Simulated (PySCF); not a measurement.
Simulated characterisation data

No relativistic terms, no solvent, a single conformation, one averaged value for each set of equivalent atoms. Structure optimised with GFN2-xTB; PBE0/pcSseg-1 with gauge-including orbitals; PySCF.

Scale: 1H and 13C vs TMS (reference shieldings calculated alike). Splittings of carbon signals by F and P are missing where no couplings were computed. Where no couplings were computed, multiplicities follow the n + 1 count of equivalent neighbours, and m marks all less simple cases (inequivalent or close neighbours, rings, F or P nearby). Shifts are as computed. Against solution values, carbons near 30 ppm lie about +3 ppm off and those near 130 ppm about +5 ppm. Of 1211 compounds with measured shifts, 218 miss one by over three times the rms of a fit or turn the order of signals round; such compounds aren't used in these exercises.

Compound 1 (C6H6F4O). 1H NMR (400 MHz, computed): δ 5.09 (m, 1H), 4.99 (m, 1H), 4.52 (m, 1H), 1.70 (m, 3H). 13C{1H} NMR (computed): δ 170.3, 137.0, 96.8, 90.8, 83.4, 24.9. Structure: `InChI=1S/C6H6F4O/c1-6(10)2-11-4(6)3(7)5(8)9/h4H,2H2,1H3/t4-,6-/m1/s1`.

Compound 2 (C10H9FO). 1H NMR (400 MHz, computed): δ 7.65 (m, 2H), 7.63 (m, 2H), 7.58 (m, 1H), 2.90 (m, 1H), 2.09 (m, 1H), 1.79 (m, 1H), 1.61 (m, 1H). 13C{1H} NMR (computed): δ 170.1, 137.1, 135.2, 133.4, 133.3, 34.0, 23.3, 17.3. Structure: `O=C(F)[C@@H]1C[C@@H]1c1ccccc1`.

Compound 3 (C7H6N2). 1H NMR (400 MHz, computed): δ 9.41 (s, 1H), 8.99 (s, 2H), 2.35 (s, 3H). 13C{1H} NMR (computed): δ 166.4 (CH), 162.0 (CH), 124.5 (C), 105.4 (C), 81.0 (C), 5.9 (CH3). Structure: `C1=NC=NC=C1C#CC`.

Cost: 3 timed runs behind this (PBE0/pcSseg-1 NMR shielding; inputs of 15 to 21 atoms) took 25 to 74 s of wall time each, on one thread of AMD EPYC 9R14 or Arm Neoverse V2 (where recorded). Some hosts were shared, so the times are rough.
